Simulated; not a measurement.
Ionisation of neutral curium, [Rn] 5f7 6d1 7s2, to [Rn] 5f7 7s2 as the strength of local exchange is varied. Method: scalar-relativistic Kohn-Sham, Slater X-alpha exchange (alpha = 2/3 is LDA exchange), no correlation, spin-polarised, spherical densities, finite nucleus; open shells are filled with parallel spins first (spin-orbit coupling, left out, can overturn this in heavy ions); Fermi nuclear charge, rms radius 5.8153 fm; computed with a radial shooting solver on a logarithmic mesh with Libxc functionals.

alpha  E(Cm) (hartree)  exchange (hartree)  IE (eV)  -e of the level emptied (eV)  <r> of it (bohr)
0.661      -31169.9431           -480.4235    4.901                    1.790 (6d)             3.118
0.667      -31174.3425           -484.8562    4.953                    1.833 (6d)             3.106
0.706      -31202.9547           -513.7000    5.299                    2.119 (6d)             3.032
0.737      -31225.7174           -536.6657    5.580                    2.356 (6d)             2.978
0.76       -31242.6171           -553.7267    5.793                    2.536 (6d)             2.940
0.794      -31267.6168           -578.9817    6.113                    2.810 (6d)             2.888
0.875      -31327.2590           -639.3128    6.905                    3.499 (6d)             2.776

NIST Atomic Spectra Database: 5.992 eV (measured). The Delta-SCF value meets it near alpha = 0.78. Open shells are spherical and high-spin; term and fine-structure splittings are not resolved. Spin-orbit splitting is averaged out at the scalar-relativistic level.

Timing: 14 timed runs behind this took 0.35 to 0.38 s of wall time each (median 0.37 s), on one thread (processor not recorded).
